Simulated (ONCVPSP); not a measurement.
# La (Z = 57) ONCV: all-electron and pseudo phase curves

- Element: lanthanum
- Generator: ONCVPSP 4.0.1
- Type: optimised norm-conserving Vanderbilt (ONCV)
- Functional: PBEsol
- Relativity: scalar-relativistic
- Frozen core: [Kr] 4d10
- Valence charge: 11
- Reference configuration: 5s2 5p6 5d1 6s1.5 (charge +0.5)
- Partial waves: 5s+6s: rc 2.55 bohr, ncon 4, nbas 7, qcut 3.9 1/bohr, 2 projectors; 5p: rc 2.55 bohr, ncon 3, nbas 7, qcut 6.1 1/bohr, 2 projectors, debl 2.8 Ha; 5d: rc 3.50 bohr, ncon 4, nbas 9, qcut 3.8 1/bohr, 2 projectors, debl 0.5 Ha; f scattering state at 0.19 Ha: rc 3.20 bohr, ncon 5, nbas 9, qcut 3.9 1/bohr, 2 projectors, debl 3.9 Ha
- Local potential: polynomial inside 1.95 bohr (lpopt 5, dvloc0 0 Ha)
- Core correction: Teter function, fcfact 3.75, rcfact 1.35

In the f channel the program set the typed energies aside and used -0.264, 3.636 Ha.

The phase is arctan(r·R′/R) of the radial function R(r), unwrapped; energies in Ha, scanned from -3 to 5 Ha. A pole is an energy at which the radial function vanishes at the test radius. The pseudo phase is shifted by a multiple of π to meet the all-electron one at the reference energy, and phase errors are pseudo minus all-electron; the curves can meet again beyond the range given. Levels narrower than the energy grid can be missing from the lists of poles.

```
channel  radius (bohr)  reference energy (Ha)  poles, all-electron      poles, pseudo  unbroken range about the reference energy with phases within 0.05 rad  phase error 1 Ha above the reference energy (rad)
      s           2.58                  -0.22          -1.37, 2.59  -1.37, 2.11, 3.29                                                              below 2.1                                             -0.007
      p           2.58                  -0.93          -0.61, 3.37        -0.61, 3.34                                                              below 4.6                                             -0.001
      d           3.54                  -0.21    -0.01, 1.86, 4.80  -0.01, 1.84, 3.25                                                              below 2.4                                             +0.001
      f           3.24                  -0.26    -0.24, 1.27, 3.71        -0.24, 3.71                                                           -0.3 to -0.2                                             +2.295
```

Note: no bound ghost flagged; GHOST(+) flagged for s at 65.1 eV.

Phases in the p channel:

```tsv
E (Ha)	all-electron	pseudo
-2.98	1.341	1.341
-2.76	1.324	1.324
-2.54	1.302	1.302
-2.32	1.274	1.273
-2.10	1.233	1.233
-1.88	1.171	1.170
-1.66	1.059	1.058
-1.44	0.793	0.792
-1.22	-0.104	-0.106
-1.00	-1.137	-1.137
-0.78	-1.456	-1.456
-0.56	-1.594	-1.594
-0.34	-1.684	-1.684
-0.12	-1.762	-1.762
0.10	-1.848	-1.849
0.32	-1.964	-1.966
0.54	-2.158	-2.161
0.76	-2.553	-2.559
0.98	-3.304	-3.310
1.20	-3.945	-3.947
1.42	-4.247	-4.248
1.64	-4.399	-4.400
1.86	-4.489	-4.489
2.08	-4.548	-4.548
2.30	-4.591	-4.591
2.52	-4.625	-4.625
2.74	-4.652	-4.653
2.96	-4.675	-4.676
3.18	-4.696	-4.698
3.40	-4.715	-4.718
3.62	-4.734	-4.739
3.84	-4.752	-4.760
4.06	-4.772	-4.784
4.28	-4.794	-4.814
4.50	-4.819	-4.855
4.72	-4.850	-4.919
4.94	-4.891	-5.051
```

Time and hardware: the ONCVPSP run behind this took 7.4 s on one thread (processor not recorded).
